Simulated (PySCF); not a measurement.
H8LiO4, SMILES [OH2]->[Li+](<-[OH2])(<-[OH2])<-[OH2] (connectivity only; charge and spin as stated), charge +1, multiplicity 1. Heavy atoms are numbered as in [Li+:1](<-[OH2:2])(<-[OH2:5])(<-[OH2:8])<-[OH2:11]. Hydrogens are named by the atom that carries them.

Geometry: B3LYP-D3(BJ)/def2-SVP. The isomer is the one that the SMILES or the coordinates give; other isomers of the formula were not compared.

Calculation: PySCF with ωB97X/def2-TZVP.

Atomic charges (e), one atom of each kind:

| atom | Löwdin | meta-Löwdin | IAO |
|---|---|---|---|
| Li1 | 0.42 | 0.77 | ___ |
| O2 (OH2) | -0.24 | -0.69 | ___ |
| H on O2 | 0.19 | 0.37 | ___ |

Complete the blanks. (Estimate from the structure and the level; the computed values follow.)


- Li1, IAO: 0.79
- O2 (OH2), IAO: -0.73
- H on O2, IAO: 0.39
